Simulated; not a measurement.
Mt, configuration [Rn] 5f14 6d7 7s1 7p1 (a chosen configuration; the ground configuration is not known).

Method: scalar-relativistic Kohn-Sham, BLYP, spin-polarised, spherical densities, point nucleus; open shells are filled with parallel spins first (spin-orbit coupling, left out, can overturn this in heavy ions); computed with a radial shooting solver on a logarithmic mesh with Libxc functionals.

Energy parts (hartree):
part                        energy
total                  -43703.7681
kinetic                 57372.5341
electron-nucleus      -116097.6948
Hartree                 15672.2371
exchange-correlation     -650.8446

Orbitals (lengths in bohr, moments of r in powers of bohr; <r^-3> diverges for s and p1/2; r(90%) holds 90 % of the orbital's charge):
\begin{tabular}{lrrrrrr}
orbital & occ. & eigenvalue (hartree) & <r^-3> & r(90%) & <r^2> & <r> \\ \hline
1s up & 1 & -6602.209 & - & 0.0195 & 0.0001529 & 0.01025 \\
1s down & 1 & -6602.209 & - & 0.0195 & 0.0001529 & 0.01025 \\
2s up & 1 & -1326.338 & - & 0.0681 & 0.002235 & 0.04311 \\
2s down & 1 & -1326.335 & - & 0.0681 & 0.002235 & 0.04311 \\
2p up & 3 & -1008.873 & 102100 & 0.0709 & 0.002286 & 0.04307 \\
2p down & 3 & -1008.870 & 102100 & 0.0709 & 0.002286 & 0.04307 \\
3s up & 1 & -352.4045 & - & 0.166 & 0.01452 & 0.1124 \\
3s down & 1 & -352.4029 & - & 0.166 & 0.01452 & 0.1124 \\
3p up & 3 & -267.5332 & 26570 & 0.182 & 0.01721 & 0.1216 \\
3p down & 3 & -267.5317 & 26570 & 0.182 & 0.01721 & 0.1216 \\
3d up & 5 & -214.3562 & 2420 & 0.173 & 0.01464 & 0.1120 \\
3d down & 5 & -214.3537 & 2420 & 0.173 & 0.01464 & 0.1120 \\
4s up & 1 & -98.92891 & - & 0.343 & 0.06509 & 0.2401 \\
4s down & 1 & -98.92574 & - & 0.343 & 0.06509 & 0.2401 \\
4p up & 3 & -71.51013 & 7613 & 0.386 & 0.08174 & 0.2683 \\
4p down & 3 & -71.50721 & 7613 & 0.386 & 0.08174 & 0.2683 \\
4d up & 5 & -51.26157 & 651.2 & 0.408 & 0.08816 & 0.2771 \\
4d down & 5 & -51.25815 & 651.2 & 0.408 & 0.08816 & 0.2771 \\
4f up & 7 & -32.02513 & 152.5 & 0.402 & 0.08042 & 0.2640 \\
4f down & 7 & -32.02187 & 152.5 & 0.402 & 0.08042 & 0.2640 \\
5s up & 1 & -24.84285 & - & 0.671 & 0.2542 & 0.4769 \\
5s down & 1 & -24.83564 & - & 0.671 & 0.2542 & 0.4769 \\
5p up & 3 & -15.82014 & 2124 & 0.780 & 0.3405 & 0.5509 \\
5p down & 3 & -15.81362 & 2123 & 0.780 & 0.3405 & 0.5509 \\
5d up & 5 & -8.55751 & 158.2 & 0.902 & 0.4429 & 0.6252 \\
5d down & 5 & -8.55073 & 158.2 & 0.902 & 0.4426 & 0.6250 \\
6s up & 1 & -4.23898 & - & 1.41 & 1.107 & 0.9965 \\
6s down & 1 & -4.21244 & - & 1.40 & 1.100 & 0.9934 \\
6p up & 3 & -1.94944 & 384.7 & 1.81 & 1.787 & 1.262 \\
5f up & 7 & -1.90414 & 25.20 & 1.18 & 0.7083 & 0.7771 \\
6p down & 3 & -1.89984 & 391.9 & 1.80 & 1.766 & 1.255 \\
5f down & 7 & -1.89064 & 25.34 & 1.18 & 0.7020 & 0.7742 \\
7s up & 1 & -0.38097 & - & 3.79 & 7.607 & 2.594 \\
7s down & 0 & -0.31696 & - & 3.94 & 8.095 & 2.668 \\
6d up & 5 & -0.30827 & 14.21 & 2.98 & 4.410 & 1.940 \\
6d down & 2 & -0.23903 & 14.27 & 3.05 & 4.575 & 1.964 \\
7p up & 1 & -0.08249 & 23.42 & 6.61 & 21.67 & 4.309 \\
\end{tabular}

The highest occupied level is 7p up at -2.245 eV. The configuration is held as typed, so some empty levels lie below it. The density falls to 0.001 e/bohr^3 at r = 4.82 bohr. Spin moment in Bohr magnetons: 5. Summed over all electrons, <r^2> = 93.12 bohr^2, which gives a Langevin (diamagnetic) susceptibility term of -73.8 x 10^-6 cm^3/mol.

The calculation behind this took 0.42 s on one thread (processor not recorded).
